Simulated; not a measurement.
Reactions of C$_{3}$H$_{9}$BO$_{2}$, SMILES `COB(C)OC`.

Computed with an electronic-structure code on PBE0-D4/def2-TZVP structures; ΔE is electronic, products minus reactants. CCSD(T)/CBS adds triple-zeta CCSD(T) − MP2 to the extrapolated MP2 energy (def2 sets, frozen cores). This one scheme is used for every species. DFT in def2-TZVPP. Elements past krypton have def2 core potentials. For Ga, In, W outer-core shells are correlated without core-valence functions, which leaves a few kJ/mol of doubt a bond. Scalar relativity is left out up to krypton. One conformer a species, not always the lowest.

```
                                                                             reaction  CCSD/CBS(def2) (eV)  B2PLYP (eV)  CCSD(T)/CBS(def2) (eV)
                                              `COB(C)OC` + `OCS` → `COCS` + `COB(C)O`                -0.25        -0.28                   -0.26
                        `COB(C)OC` + `N[SiH2][AlH2]` → `CO[B](C)[AlH2]` + `CO[SiH2]N`                 0.62         0.60                    0.61
                    `COB(C)OC` + `O[SiH2]N[SiH2]Cl` → `CO[SiH2]N[SiH2]Cl` + `COB(C)O`                 0.00         0.00                    0.00
                             `COB(C)OC` + `[AlH2][BH]Cl` → `CO[B](C)[AlH2]` + `COBCl`                 0.04        -0.03                    0.02
          `COB(C)OC` + `C[O][Al]([NH2])[NH2]` → `COB(OC)OC` + `[CH3][Al]([NH2])[NH2]`                 0.08         0.08                    0.07
`COB(C)OC` + `[NH]=[W](=[NH])([NH2])[Cl]` → `COB(N)OC` + `[CH3][W](=[NH])(=[NH])[Cl]`                -0.05        -0.02                   -0.03
                                          `COB(C)OC` + `BCC#C` → `BB(C)OC` + `C#CCOC`                 2.61         2.59                    2.60
                `COB(C)OC` + `O[CH2][In]([F])[F]` → `COB(O)OC` + `C[CH2][In]([F])[F]`                -1.96        -1.87                   -1.91
                         `COB(C)OC` + `[OH][InH][SH]` → `CBOC` + `C[O][In]([OH])[SH]`                 1.19         1.18                    1.16
                     `COB(C)OC` + `[F][Ga]([F])[SH]` → `COB(C)S` + `C[O][Ga]([F])[F]`                 1.10         1.07                    1.07
```

Largest T1 diagnostic: 0.020, for `[CH3][W](=[NH])(=[NH])[Cl]`.

Wall-clock times of runs on species here (5 to 16 atoms): PBE0-D4/def2-TZVPP single point (29 runs), 1.2 to 7 s each on 2 to 8 threads, plus one NVIDIA H100 GPU for 3 of the runs; PBE0-D4/def2-TZVP relaxation (29 runs), 11 s to 2.2 min each on 2 to 8 threads, plus one NVIDIA H100 GPU for 6 of the runs; CCSD(T)/def2-TZVPP single point (29 runs), 2.1 s to 4.8 min each on 2 to 8 threads, plus one NVIDIA H100 GPU for 8 of the runs; PBE0-D4/def2-TZVP vibrational analysis (20 runs), 35 s to 5.2 min each on 2 to 8 threads, plus one NVIDIA H100 GPU for 2 of the runs. They ran on various AMD EPYC, Arm Neoverse and Intel Xeon processors (where recorded). Some hosts and some GPUs were shared, and the program was a development build.
